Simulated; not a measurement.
Species: Es I. Configuration: [Rn] 5f11 6d1 7s1 (not the ground configuration). Calculated with a radial shooting solver on a logarithmic mesh with Libxc functionals: Dirac Kohn-Sham, PBE, spin-unpolarised, spherical densities, finite nucleus; open shells fill j = l - 1/2 first; Fermi nuclear charge, rms radius 5.85 fm (estimated from 0.836 A^(1/3) + 0.57 fm).

X-ray form factor f0, the Fourier transform of the density (f0(0) = 99):

sin(theta)/lambda (1/angstrom)  f0 (electrons)
0.05                                    97.425
0.1                                     93.795
0.15                                    89.315
0.2                                     84.495
0.25                                    79.631
0.3                                     74.948
0.4                                     66.602
0.5                                     59.739
0.6                                     54.094
0.8                                     45.330
1                                       38.809
1.25                                    32.566
1.5                                     27.542
2                                       20.035

The run behind this took 0.26 s on one thread (processor not recorded).
